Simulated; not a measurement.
Q: These are the eigenvalues of the occupied orbitals of an atom or ion with whole-number occupations (eV). Calculated with a radial shooting solver on a logarithmic mesh with Libxc functionals: scalar-relativistic Kohn-Sham, r2SCAN, spin-polarised, spherical densities, finite nucleus; meta-GGA in the generalised Kohn-Sham scheme; Fermi nuclear charge, rms radius of each element as measured or else 0.836 A^(1/3) + 0.57 fm.

1s up: -212213.6
1s down: -212213.6
2s up: -44065.44
2s down: -44065.35
2p up: -32186.78
2p down: -32186.68
3s up: -11951.34
3s down: -11951.31
3p up: -8793.400
3p down: -8793.365
3d up: -7016.839
3d down: -7016.769
4s up: -3501.590
4s down: -3501.500
4p up: -2480.292
4p down: -2480.231
4d up: -1802.927
4d down: -1802.846
4f up: -1194.280
4f down: -1194.193
5s up: -956.2008
5s down: -955.9508
5p up: -615.5846
5p down: -615.3871
5d up: -364.6736
5d down: -364.4905
6s up: -202.5148
6s down: -201.9632
5f up: -136.7999
5f down: -136.5349
6p up: -105.2444
6p down: -104.3928
6d up: -35.1624
6d down: -34.0575
7s up: -28.9002
7s down: -27.1898
7p up: -10.2949
7p down: -8.2543
7d up: -0.6778

Which element is it, and in what charge state? The configuration may be excited. Open shells, if any, are filled with parallel spins first.

A: Z = 116, livermorium, charge 0: Lv in [Rn] 5f14 6d9 7s2 7p4 7d1. The list shows which subshells hold electrons but not how many an open one holds; the 1s level, -7798.7 hartree, gives Z - s = 124.9 by -(Z - s)^2/2, which with screening and relativity narrows Z to a few neighbours, and the depths of the outer levels then fix element, charge and occupations together.

Timing: the run behind this took 0.37 s (wall time) on one thread (processor not recorded).
